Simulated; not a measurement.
Reactions of `[AlH2][O]C[SiH2]S`.

Program: an electronic-structure code. Geometries: PBE0-D4/def2-TZVP. ΔE: electronic, gas phase. CCSD(T)/CBS adds triple-zeta CCSD(T) − MP2 to the extrapolated MP2 energy (def2 sets, frozen cores). This one scheme is used for every species. Triplets are unrestricted, without spin–orbit coupling. Elements past krypton have def2 core potentials. For Ga, Se, Te outer-core shells are correlated without core-valence functions, which leaves a few kJ/mol of doubt a bond. Scalar relativity is left out up to krypton. Each species was taken in one conformer, which may not be the lowest. Close contacts that the SMILES don't draw, and that count in the energies: S···Al 2.50 Å in `C[Si](O)([AlH2])S`; Se···Al 2.66 Å in `[AlH2][O]C[SeH]`.

(1) Order these by ΔE at CCSD(T)/CBS, lowest first. (Estimate.)
A. `[AlH2][O]C[SiH2]S` + `CC[SiH2]F` → `CC[SiH](F)[AlH2]` + `OC[SiH2]S`
B. `[AlH2][O]C[SiH2]S` + `CB[TeH]` → `CB[Te][AlH2]` + `OC[SiH2]S`
C. `[AlH2][O]C[SiH2]S` + `FC([SiH3])[SiH2][SiH3]` → `FC([SiH3])[SiH2]S` + `[AlH2][O]C[SiH2][SiH3]`
D. `[AlH2][O]C[SiH2]S` → `[CH2]` (triplet) + `[AlH2][O][SiH2]S`
E. `[AlH2][O]C[SiH2]S` + H₂S → `SC[SiH2]S` + `[OH][AlH2]`
F. `[AlH2][O]C[SiH2]S` + H₂ → `C[O][AlH2]` + `[SiH3]S`
G. `[AlH2][O]C[SiH2]S` + `[GaH2][SeH]` → `S[SiH2][GaH2]` + `[AlH2][O]C[SeH]`
H. `[AlH2][O]C[SiH2]S` → `C[Si](O)([AlH2])S`

Largest T1 diagnostic: 0.014, for `[AlH2][O]C[SiH2][SiH3]`.

## Answers

(1) H (-19.7 kcal/mol), E (-14.6 kcal/mol), F (-6.5 kcal/mol), C (+0.6 kcal/mol), B (+7.0 kcal/mol), G (+26.3 kcal/mol), A (+36.9 kcal/mol), D (+57.9 kcal/mol).

Wall times of runs on species here (2 to 14 atoms): PBE0-D4/def2-TZVP relaxation (21 runs), 0.15 to 77 s each on 2 to 4 threads, plus one NVIDIA H100 GPU for 2 of the runs; PBE0-D4/def2-TZVP vibrational analysis (17 runs), 0.15 s to 3.7 min each on 2 to 4 threads, plus one NVIDIA H100 GPU for one of the runs. They ran on various AMD EPYC, Arm Neoverse and Intel Xeon processors (where recorded). Some hosts and some GPUs were shared with other jobs. The program was a development build.
